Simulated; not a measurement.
`C[N](C)[In]([OH])[F]` + `[OH][GeH2][SiH](O)Cl` → `C[N](C)[In]([OH])[Cl]` + `[OH][GeH2][SiH](O)F`  (redistribution)

Program: an electronic-structure code. Geometries: PBE0-D4/def2-TZVP. ΔE: electronic, gas phase. CBS: MP2 limit from def2 TZ/QZ plus the TZ coupled-cluster correction, frozen cores. DFT in def2-TZVPP. B3LYP here is the variant with VWN-RPA as its local correlation; programs differ in this. def2 core potentials past Kr. For Ge, In outer-core shells are correlated without core-valence functions, which leaves a few kJ/mol of doubt a bond. Scalar relativity is left out up to krypton. One conformer a species, not always the lowest.

| species | B3LYP-D4 energy (Eh) |
| --- | --- |
| `C[N](C)[In]([OH])[F]` | -500.63699 |
| `[OH][GeH2][SiH](O)Cl` | -2980.47193 |
| `C[N](C)[In]([OH])[Cl]` | -861.00282 |
| `[OH][GeH2][SiH](O)F` | -2620.14135 |

(1) Work out ΔE.

Largest T1 diagnostic among the species: 0.016.

## Answers

(1) ΔE = (-861.00282) + (-2620.14135) − (-500.63699) − (-2980.47193) = -0.03525 Eh = -92.5 kJ/mol. CCSD(T)/CBS gives -94.6 kJ/mol.

From PBE to PBE0 (25 % exact exchange), in def2-TZVPP and without D4, ΔE moves by −9.3 kJ/mol. In def2-TZVPP, CCSD(T) changes the Hartree–Fock value by +17.7 kJ/mol (the triples alone add +3.3 kJ/mol) and MP2 changes it by +19.2 kJ/mol.

Wall times of runs on species here (10 to 13 atoms): PBE0-D4/def2-TZVPP single point (4 runs), 1.7 to 6 s each on 2 to 4 threads, plus one NVIDIA H100 GPU for 2 of the runs; PBE0-D4/def2-TZVP vibrational analysis (2 runs), 2.5 min each on 4 threads. They ran on AMD EPYC 7R13 or Arm Neoverse V2 (where recorded). Some hosts and some GPUs were shared, and the program was a development build.
